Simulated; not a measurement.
Values are calculated unless marked as measured or tabulated.
Dispersion coefficients C6 (hartree bohr^6) between ground-configuration atoms and ions, from the Casimir-Polder integral (3/pi) of alpha_A(iw) alpha_B(iw). Code: a radial shooting solver on a logarithmic mesh with Libxc functionals. Model: scalar-relativistic Kohn-Sham, exchange-only LDA, spin-unpolarised, spherical densities, finite nucleus; Fermi nuclear charge, rms radius of each element as measured or else 0.836 A^(1/3) + 0.57 fm. Response by self-consistent Sternheimer equations with the Hartree and adiabatic exchange-only LDA kernel, the relativistic mass of each level held fixed and spin-orbit coupling left out. For heavy and open-shell atoms this level of theory can miss by tens of per cent.

C6      Pa+   Er3+   Pa2+    Lr+     Ho   Tb3+   Ar2+     Xe    Nb
Pa+    1158
Er3+  132.8  26.56
Pa2+  438.4  66.11  189.1
Lr+   749.3  95.22  297.2  494.5
Ho     1576  154.0  556.0  987.7   2265
Tb3+  147.3  28.90  72.68  105.3  171.6  31.47
Ar2+  119.0  21.05  56.06  83.60  141.1  23.08  17.56
Xe    586.7  83.64  247.7  397.0  738.4  92.37  73.05  331.8
Nb     1210  126.3  440.0  767.8   1705  140.5  115.0  586.2  1294

Static polarisabilities (bohr^3): Pa+ ([Rn] 5f2 7s2) 86.60, Er3+ ([Xe] 4f11) 5.130, Pa2+ ([Rn] 5f2 6d1) 27.07, Lr+ ([Rn] 5f14 7s2) 48.06, Ho ([Xe] 4f11 6s2) 154.0, Tb3+ ([Xe] 4f8) 5.782, Ar2+ ([Ne] 3s2 3p4) 4.944, Xe ([Xe]) 30.69, Nb ([Kr] 4d4 5s1) 111.6. The combination rule 2 Ca Cb / ((alpha_b/alpha_a) Ca + (alpha_a/alpha_b) Cb) gives 549.6 for Nb-Xe, against 586.2 from the integral.

Time and hardware: 9 timed runs behind this took 0.2 to 3.5 s of wall time each (median 0.58 s), on one thread (processor not recorded).
